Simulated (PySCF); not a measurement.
Orbital picture of AtSe

PBE0 at R = 2.544 Å; PySCF, scalar-relativistic core potentials, basis sets At def2-TZVPP with ECP60, Se def2-TZVPP. State: ⁴Σ⁻ (quartet), unpaired electrons σ ↑, π ↑↑, a second solution, started from another occupation. Only the outer orbitals are listed, counted within each symmetry, core potentials removing the inner ones.

| spin | orbital | occ. | ε (eV) | on At (%) | main shells (%) |
| --- | --- | --- | --- | --- | --- |
| α | 10σ | 1 | -22.47 | 78 | 77 At s, 20 Se s |
| α | 11σ | 1 | -19.48 | 23 | 77 Se s, 21 At s |
| α | 12σ | 1 | -10.61 | 44 | 53 Se p, 43 At p |
| α | 6π | 1 | -9.51 | 35 | 64 Se p, 34 At p |
| α | 6π | 1 | -9.51 | 35 | 64 Se p, 34 At p |
| α | 7π | 1 | -7.55 | 65 | 65 At p, 34 Se p |
| α | 7π | 1 | -7.55 | 65 | 65 At p, 34 Se p |
| α | 13σ | 1 | -4.76 | 56 | 52 At p, 41 Se p |
| α | 14σ | 0 | 3.22 | 87 | 90 At p, 21 Se d |
| α | 8π | 0 | 4.06 | 87 | 76 At p, 12 At d, 9 Se d |
| α | 8π | 0 | 4.06 | 87 | 76 At p, 12 At d, 9 Se d |
| β | 10σ | 1 | -21.46 | 85 | 84 At s, 12 Se s |
| β | 11σ | 1 | -17.25 | 18 | 82 Se s, 14 At s |
| β | 12σ | 1 | -9.24 | 48 | 46 Se p, 46 At p |
| β | 6π | 1 | -7.94 | 72 | 71 At p, 26 Se p |
| β | 6π | 1 | -7.94 | 72 | 71 At p, 26 Se p |
| β | 7π | 0 | -4.34 | 29 | 71 Se p, 28 At p |
| β | 7π | 0 | -4.34 | 29 | 71 Se p, 28 At p |
| β | 13σ | 0 | -1.82 | 53 | 49 At p, 46 Se p |

Q: Which are the highest filled and the lowest empty level, where do they sit, and how wide is the gap?

A: Highest filled α 13σ at -4.76 eV (in %: 52 At p, 41 Se p); lowest empty β 7π at -4.34 eV (in %: 71 Se p, 28 At p); the gap at PBE0 is 0.42 eV.

| Item | Value |
| --- | --- |
| bond order (Mayer) | 1.39 |
| ⟨S²⟩ | 3.759 |
| charge on At (Mulliken, basis-dependent) | 0.02 |
| charge on At (Löwdin, basis-dependent) | 0.05 |
| dipole moment (positive dipole means At(−)Se(+)) | 0.09 D |

These are scalar-relativistic numbers at best; spin–orbit coupling would shift them, the dissociation energy most.
